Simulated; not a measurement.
Correlation energies of C₄H₁₂OSiZn (`[CH3][Zn][O][Si](C)(C)C`) by basis set

| atom | x (Å) | y (Å) | z (Å) |
| --- | --- | --- | --- |
| C1 | -0.2048 | -4.0239 | 1.0419 |
| Zn2 | -0.0810 | -2.1139 | 0.9250 |
| O3 | 0.0374 | -0.3524 | 0.8818 |
| Si4 | 0.0615 | 0.9659 | -0.0739 |
| C5 | -0.1404 | 0.4791 | -1.8758 |
| C6 | -1.3392 | 2.1075 | 0.4136 |
| C7 | 1.6937 | 1.8566 | 0.1408 |
| H8 | 0.6715 | -4.4934 | 0.5909 |
| H9 | -0.2664 | -4.3406 | 2.0848 |
| H10 | -1.0939 | -4.3830 | 0.5202 |
| H11 | -1.0885 | -0.0413 | -2.0414 |
| H12 | -0.1290 | 1.3570 | -2.5283 |
| H13 | 0.6686 | -0.1823 | -2.2006 |
| H14 | -1.3369 | 3.0213 | -0.1877 |
| H15 | -2.3086 | 1.6199 | 0.2790 |
| H16 | -1.2542 | 2.3966 | 1.4645 |
| H17 | 2.5316 | 1.2174 | -0.1509 |
| H18 | 1.8423 | 2.1456 | 1.1846 |
| H19 | 1.7362 | 2.7640 | -0.4686 |

Charge 0, multiplicity 1. For Zn the d shell is correlated and the shells below it are frozen. Scalar relativity is left out up to krypton. The structure was optimised at the PBE0-D4/def2-TZVP level. It is one conformer, not always the lowest. Frozen core, restricted reference.

```csv
basis,HF (Eh),MP2 corr.,CCSD corr.,(T),CCSD(T) total
def2-SVP,-2299.65095,?,-1.22427,-0.03399,?
def2-TZVPP,?,-1.58903,?,?,?
def2-QZVPP,-2300.33576,-1.69816,–,–,–
```

(1) Fill in the withheld values. (Best estimate.)

## Answers

(1) The calculation gave: def2-SVP MP2 corr.: -1.17222; def2-SVP CCSD(T) total: -2300.90921; def2-TZVPP HF (Eh): -2300.27277; def2-TZVPP CCSD corr.: -1.60166; def2-TZVPP (T): -0.05865; def2-TZVPP CCSD(T) total: -2301.93308.

Wall times of runs on this molecule (19 atoms): PBE0-D4/def2-TZVPP single point, 4.5 s on one NVIDIA H100 GPU, with 2 threads; PBE0-D4/def2-QZVPP single point, 8 s on one NVIDIA H100 GPU, with 2 threads; PBE0-D4/def2-SVP single point, 9.5 s on 2 threads; PBE0-D4/def2-TZVP relaxation, 57 s on one NVIDIA H100 GPU, with 2 threads. The processor wasn't recorded. Some GPUs were shared, so the times are rough. The program was a development build.
